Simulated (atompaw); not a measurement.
Pm (Z = 61): PAW (atompaw) pseudisation with PBE, scalar-relativistic reference atom.

Input for atompaw 4.2.0.5:

```
Pm 61
GGA-PBE scalarrelativistic loggrid 2001 logderivrange -7 5 301
6 6 5 4 0 0
6 0 0
6 1 0
5 2 0
4 3 4
0 0 0
c
c
c
c
v
v
c
c
c
v
v
c
c
v
v
3
3.00 2.55 2.95 1.70
n
n
y
-0.05
n
y
-0.55
n
custom rrkj gramschmidtortho sinc
4 1 ultrasoft
2.25
2.40
2.25
3.00
3.00
3.00
1.65
1.65
PWSCFOUT
UPFDX 0.0125d0 UPFXMIN -7.d0 UPFZMESH 61.d0
END
```

Command:

```bash
atompaw < Pm.input > Pm.log
```

Output (summary file):

```
[... start of the log left out ...]
         rc =    3.0147036244253580
        irc =         1515
   rc_shape =    2.5640661720203699
    rc_vloc =    2.9543042762731537
    rc_core =    1.7105603372042539
   Vloc: Non norm-conserving form with l= 4;e=   1.0000E+00
   Projector type: RRKJ pseudization + Gram-Schmidt ortho.
   Sinc^2 compensation charge shape zeroed at   2.5641E+00

 Number of basis functions     8
 No.   n  nodes  l      Energy         Cp coeff         Occ
  1    5    4    0   -0.5091492E+01  0.1000000E+01  0.2000000E+01
  2    6    5    0   -0.1590527E+01 -0.4767660E-01  0.0000000E+00
  3    5    3    1   -0.3604392E+01  0.1000000E+01  0.6000000E+01
  4    6    4    1   -0.1224142E+01  0.1847991E+01  0.0000000E+00
  5    5    2    2   -0.1785850E+01  0.1000000E+01  0.0000000E+00
  6  999    3    2   -0.5000000E-01  0.2164204E+03  0.0000000E+00
  7    4    0    3   -0.2326515E+01  0.1000000E+01  0.4000000E+01
  8  999    1    3   -0.5500000E+00  0.5508399E+00  0.0000000E+00

 Eigenvalues of overlap operator (in the basis of projectors):
    1       -3.86357460E+02
    2       -2.88072530E+00
    3        4.94188523E-01
    4        8.44691977E-01
    5        1.50027011E+00
    6        4.70804024E+00
    7        1.71829731E+01
    8        4.12876555E+02

The overlap operator has at least one negative eigenvalue!
It might be not positive definite...
Program is stopping.
This probably means that your projectors are too similar
or that your PAW basis is incomplete.
Advice: try to change your input parameters (f.i. : reference energies).
```

The run stopped because the overlap operator built from these waves and projectors is not positive definite.

The run took about 13 s on one core of a shared server CPU.
